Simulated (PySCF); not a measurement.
Ga(H)(OH)2(OH2) (GaH5O3), SMILES O.[OH][GaH][OH] (of its parts, which are bonded in the computed structure), neutral, multiplicity 1.

Geometry: ωB97X-D3(BJ)/def2-SVP. One conformer was computed; it need not be the lowest.

Method: TDDFT-PBE/def2-SVPD (PySCF 2.14.0).

Vertical excitations.  State labels are in the subgroup Cs.

```csv
state,symmetry,energy (eV),λ (nm),f,main pairs
S1,A",5.74,216,0.009,HOMO→LUMO 100 %
S2,A',5.87,211,0.044,HOMO−1→LUMO 97 %
S3,A',6.41,193,0.014,HOMO−1→LUMO+1 96 %
S4,A",6.48,191,0.002,"HOMO→LUMO+1 71 %, HOMO−1→LUMO+2 27 %"
S5,A',6.48,191,0.046,"HOMO−2→LUMO 71 %, HOMO→LUMO+2 23 %"
S6,A',6.61,188,0.063,"HOMO→LUMO+2 75 %, HOMO−2→LUMO 24 %"
S7,A",6.70,185,0.019,"HOMO−1→LUMO+2 51 %, HOMO−3→LUMO 30 %, HOMO→LUMO+1 15 %"
S8,A",6.82,182,0.029,"HOMO−3→LUMO 68 %, HOMO−1→LUMO+2 19 %"
S9,A',7.12,174,0.027,"HOMO−2→LUMO+1 75 %, HOMO−1→LUMO+3 22 %"
S10,A",7.15,173,0.004,"HOMO→LUMO+3 85 %, HOMO−2→LUMO+2 15 %"
T1,A",5.58,222,0,HOMO→LUMO 99 %
T2,A',5.59,222,0,HOMO−1→LUMO 98 %
T3,A",6.11,203,0,HOMO→LUMO+1 99 %
T4,A',6.12,203,0,"HOMO−2→LUMO 78 %, HOMO−1→LUMO+1 14 %"
```
Triplets are in the Tamm–Dancoff approximation, which puts them higher than full response would, so one can lie above its singlet here.
